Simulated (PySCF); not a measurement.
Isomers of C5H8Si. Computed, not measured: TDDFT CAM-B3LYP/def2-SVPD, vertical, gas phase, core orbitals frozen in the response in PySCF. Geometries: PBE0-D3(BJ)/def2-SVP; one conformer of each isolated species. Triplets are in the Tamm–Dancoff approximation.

Task: Rank by computed lowest singlet excitation energy, highest first.
A. `C1=C([SiH2]C=C1)C`
B. `C[SiH]1C=CC=C1`
C. `CC#C[SiH]1CC1`
D. `C#C[C@]1(C)C[SiH2]1`

Result: D (5.65 eV), C (5.44 eV), B (4.47 eV), A (4.34 eV).

```csv
SMILES,S1 (eV),α (au),LUMO (eV),T1 (eV),first f ≥ 0.01 (nm),S1 mainly
C#C[C@]1(C)C[SiH2]1,5.65,86.9,0.80,–,219,H→L (66%)
CC#C[SiH]1CC1,5.44,88.6,0.91,4.44,217,H→L+1 (52%)
C[SiH]1C=CC=C1,4.47,81.7,-0.35,2.68,277,H→L (98%)
CC1=CC=C[SiH2]1,4.34,83.6,-0.29,2.62,285,H→L (98%)
```

H and L stand for HOMO and LUMO; a dash means that no computed state gives the value.

- `C#C[C@]1(C)C[SiH2]1`: Löwdin shares by element: HOMO carbon 57% or more, silicon 19% (atoms not listed hold the other 24%); LUMO silicon 39%, hydrogen 22% or more, carbon 11% or more (atoms not listed hold the other 28%).
- `CC#C[SiH]1CC1`: Löwdin shares by element: HOMO carbon 54% or more, silicon 22% (atoms not listed hold the other 24%); LUMO carbon 44% or more, silicon 24% (atoms not listed hold the other 32%).
- `C[SiH]1C=CC=C1`: Löwdin shares by element: HOMO carbon 88% or more; LUMO carbon 73% or more (atoms not listed hold the other 27%).
- `CC1=CC=C[SiH2]1`: Löwdin shares by element: HOMO carbon 83% or more (atoms not listed hold the other 17%); LUMO carbon 72% or more (atoms not listed hold the other 28%).

Time and hardware: 4 timed runs behind this (TDDFT CAM-B3LYP/def2-SVPD; inputs of 14 atoms) needed 60 s to 2.2 min of wall time each, on one thread of Arm Neoverse N1 or Arm Neoverse V1. The hosts were shared with other jobs, which can slow a run.
